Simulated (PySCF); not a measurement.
# Computed spin Hamiltonian

Species: C₆H₉O (doublet state).
Z-matrix (Å and degrees, GFN2-xTB geometry), rows numbered from 1:
```
C 
C   1  1.2965
C   2  1.5103  1  124.68
O   3  1.2010  2  123.68  1    -0.58
C   3  1.5119  2  112.25  1   179.33
C   5  1.5259  3  112.32  2   179.02
C   6  1.5228  5  111.43  3  -179.91
H   1  1.0672  2  135.59  3     0.05
H   2  1.0825  1  121.79  3   179.92
H   5  1.0936  3  108.17  2    56.94
H   5  1.0939  3  107.96  2   -58.94
H   6  1.0913  5  109.04  3    58.53
H   6  1.0915  5  108.94  3   -58.41
H   7  1.0869  6  110.31  5   179.87
H   7  1.0881  6  110.72  5    59.99
H   7  1.0882  6  110.72  5   -60.22
```

The hyperfine couplings belong to this conformer and change with its torsions.

The species is `[H]/[C]=C\C(=O)CCC` [radical].

The calculation used UKS B3LYP, pcH-1 on C H O, non-relativistic, mean-field spin-orbit, GIAO in PySCF 2.14.0. Geometry: GFN2-xTB, one conformer, isolated molecule. Couplings are sensitive to structure, and on GFN2-xTB geometries they can be far from those on DFT ones. Stability of the SCF solution: not tested.

* g1, g2, g3: 2.00186, 2.00188, 2.00318
* g_iso: 2.00230
* Form of g: close to axial: the two nearest values differ by 2 % of g3 − g1
* ⟨S²⟩: 0.7609 (exact 0.7500)
* α and β electrons: 27, 26

Hyperfine couplings atom by atom, in MHz; T1 to T3 are the principal values of the dipolar part; ρ(0) is the spin density at the nucleus:

| atom | isotope | a_iso | T1 | T2 | T3 | Mulliken spin population | ρ(0) (bohr⁻³) |
| --- | --- | --- | --- | --- | --- | --- | --- |
| C1 | 13C | 331.8 | -82.4 | -58.5 | 140.9 | 1.04 | 0.2951 |
| C2 | 13C | -20.2 | -19.7 | 1.8 | 17.9 | -0.17 | -0.0180 |
| C3 | 13C | 72.0 | -9.3 | -6.5 | 15.7 | 0.07 | 0.0640 |
| O4 | 17O | 1.5 | -6.6 | -1.6 | 8.2 | -0.01 | -0.0024 |
| C5 | 13C | 7.9 | -2.5 | -2.0 | 4.4 | 0.02 | 0.0070 |
| C6 | 13C | 0.5 | -0.5 | -0.4 | 0.9 | 0.00 | 0.0004 |
| C7 | 13C | 1.5 | -0.2 | -0.2 | 0.4 | 0.00 | 0.0013 |
| H8 | 1H | 50.5 | -31.9 | -8.4 | 40.3 | 0.01 | 0.0113 |
| H9 | 1H | 111.7 | -6.6 | -5.7 | 12.3 | 0.05 | 0.0250 |
| H10 | 1H | -1.7 | -1.8 | -0.6 | 2.4 | 0.00 | -0.0004 |
| H11 | 1H | -1.7 | -1.8 | -0.6 | 2.4 | 0.00 | -0.0004 |
| H12 | 1H | -0.2 | -0.8 | -0.5 | 1.3 | 0.00 | -0.0001 |
| H13 | 1H | -0.2 | -0.8 | -0.5 | 1.3 | 0.00 | -0.0001 |
| H14 | 1H | 1.3 | -0.3 | -0.2 | 0.5 | 0.00 | 0.0003 |
| H15 | 1H | 0.0 | -0.4 | -0.3 | 0.7 | 0.00 | 0.0000 |
| H16 | 1H | 0.0 | -0.4 | -0.3 | 0.7 | 0.00 | 0.0000 |

The largest Mulliken spin populations are on C1 (+1.04), C2 (-0.17) and C3 (+0.07). No atom but C1 exceeds +0.15. The positive populations add up to 1.19 and the negative ones to -0.19, together 2S = 1.

Under fast tumbling the dipolar parts average out, and these isotropic splittings remain: 1 × 1H (H9, I = 1/2, 2 lines) with 3.99 mT, 1 × 1H (H8, I = 1/2, 2 lines) with 1.80 mT and 2 × 1H (H10/H11, I = 1/2, 3 lines) with 0.06 mT.

The 13C coupling of C1 (331.8 MHz) shows only in satellite lines or after enrichment, since that isotope makes up about 1.07 % of natural carbon.

The spin density at the nucleus, in bohr⁻³, is negative for C2 (-0.0180) and O4 (-0.0024), for instance. A restricted open-shell determinant has no negative spin density anywhere; here it arises because α and β orbitals differ (spin polarisation).

On an Arm Neoverse V2 with one thread, no GPU (shared host), this took 60 s (with the writing of density and orbital grids) and 1.1 GiB of memory at its peak.
